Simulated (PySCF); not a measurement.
## Inner-shell spinors of the heavy atoms in 4-Iodopyridine (SMILES c1nccc(I)c1)

Numbering as in the mapped SMILES `[I:1][c:2]1[cH:3][cH:4][n:5][cH:6][cH:7]1` (H(Xn): hydrogen on atom n).

Level of theory for the core levels: PBE0/pcJ-1 (dyall-v2z on I), isolated molecule, finite nuclei, structure from PBE0-D3(BJ)/def2-SVP (PySCF 2.14.0).

Spinor energies are not binding energies: they lack relaxation and carry the functional's self-interaction error, while the splittings of deep shells compare well with spectra.

(1) List the spinor energies −ε of I1 between 25 eV and 9 keV with their spin–orbit splittings (spin–orbit X2C-1e with SNSO screening).

(2) What binding energies does ΔSCF with one localised hole give?

Answers

(1) 
```
shell  −ε (eV)  splitting (eV)
   2s   5126.5                
2p1/2   4806.3          298.19
2p3/2   4508.1                
   3s   1045.5                
3p1/2    913.0           56.70
3p3/2    856.3                
3d3/2    623.5           11.76
3d5/2    611.8                
   4s   187.93                
4p1/2   141.12           11.09
4p3/2   130.03                
4d3/2    54.34            1.76
4d5/2    52.57
```

(2) 
```tsv
atom	line	binding energy (eV)	−ε less binding energy (eV)	partner line (eV)
I1	3d5/2	624.06	-12.29	3d3/2 635.82
I1	4d5/2	56.51	-3.94	4d3/2 58.28
```

−ε falls short of the binding energy where the functional's self-interaction lifts the orbital by more than relaxation lowers the ion. The partner line adds the orbital splitting. Absolute values are off by a few eV, shifts between compounds are better.

The PySCF run behind this (11 atoms in its input) needed 4.6 min of wall time on one thread of Arm Neoverse V2, with a peak memory of 1.7 GiB. The host was shared, so the time is rough.
